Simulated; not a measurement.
Results of a calculation; reference values are marked as such.
Problem. Neutral flerovium, configuration [Rn] 5f14 6d10 7s1 7p3 (a chosen configuration; the ground configuration is not known). Code: a radial shooting solver on a logarithmic mesh with Libxc functionals. Model: scalar-relativistic Kohn-Sham, PW91, spin-polarised, spherical densities, point nucleus; open shells are filled with parallel spins first (spin-orbit coupling, left out, can overturn this in heavy ions). Some entries of the table are withheld. Estimate them.

orbital,occ.,eigenvalue (eV),r(max) (bohr),<r^2> (bohr^2)
1s up,1,-203931.3,0.004909,0.0001291
1s down,1,-203931.3,0.004909,0.0001291
2s up,1,-41931.89,0.03273,0.001877
2s down,1,-41931.87,0.03273,0.001877
2p up,3,-30726.17,0.03108,0.002035
2p down,3,-30726.14,0.03108,0.002035
3s up,1,-11280.65,0.09544,0.01232
3s down,1,-11280.63,0.09544,0.01232
3p up,3,-8307.801,0.1054,0.01527
3p down,3,-8307.777,0.1054,0.01527
3d up,5,-6640.000,0.08759,0.01310
3d down,5,-6639.979,0.08759,0.01310
4s up,1,-3254.446,0.2121,0.05511
4s down,1,-3254.414,0.2121,0.05511
4p up,3,-2297.029,0.2407,0.07161
4p down,3,-2296.993,0.2407,0.07160
4d up,5,-1663.134,0.2436,0.07735
4d down,5,-1663.097,0.2436,0.07735
4f up,7,-1083.605,0.2049,0.06958
4f down,7,-1083.570,0.2049,0.06958
5s up,1,-863.2277,0.4219,0.2112
5s down,1,-863.1742,0.4219,0.2112
5p up,3,-544.2308,0.4889,0.2899
5p down,3,-544.1748,0.4889,0.2898
5d up,5,-311.8130,0.5371,0.3702
5d down,5,-311.7380,0.5371,0.3702
6s up,1,-167.0507,0.8295,0.8564
6s down,1,-166.9160,0.8296,0.8561
5f up,7,-100.3196,0.5883,0.5243
5f down,7,-100.2217,0.5882,0.5240
6p up,3,-79.5184,1.016,1.368
6p down,3,-79.3186,1.016,1.360
6d up,5,-19.2167,(1),(2)
6d down,5,-18.4280,(3),(4)
7s up,1,-17.9200,(5),5.099
7s down,0,-16.1722,(6),4.985
7p up,3,-4.6991,2.746,12.66

Solution. 
(1) 6d up r(max) (bohr): 1.295
(2) 6d up <r^2> (bohr^2): 2.739
(3) 6d down r(max) (bohr): 1.288
(4) 6d down <r^2> (bohr^2): 2.636
(5) 7s up r(max) (bohr): 1.867
(6) 7s down r(max) (bohr): 1.842

Cost: the calculation behind this took 0.57 s on one thread (processor not recorded).
